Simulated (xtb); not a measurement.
Here is a job for xtb.
```
$ xtb mol.xyz --gfn 0 --chrg 1 --gbsa water --json

# file mol.xyz
10

C     -1.61983104    -1.34966881     0.28759871
Ge     0.03645847    -0.26158387     0.06499447
C      1.92849915    -0.85963038     0.26358583
Cl    -0.23977376     1.71698191    -0.42805460
H     -1.58949642    -1.87893418     1.24142083
H     -1.67573651    -2.08521378    -0.51753591
H     -2.48749266    -0.68919180     0.24763680
H      2.59070208    -0.06829497    -0.09135208
H      2.12909161    -1.06527454     1.31715606
H      2.09040585    -1.77530393    -0.30732777
```

### Question
Estimate the HOMO-LUMO gap that GFN0-xTB with GBSA(water) (xtb 6.7.1) returns for this input.

### Answer
4.39 eV

### Question
Give the total energy at the level GFN0-xTB with GBSA(water).

### Answer
-12.2942 Eh
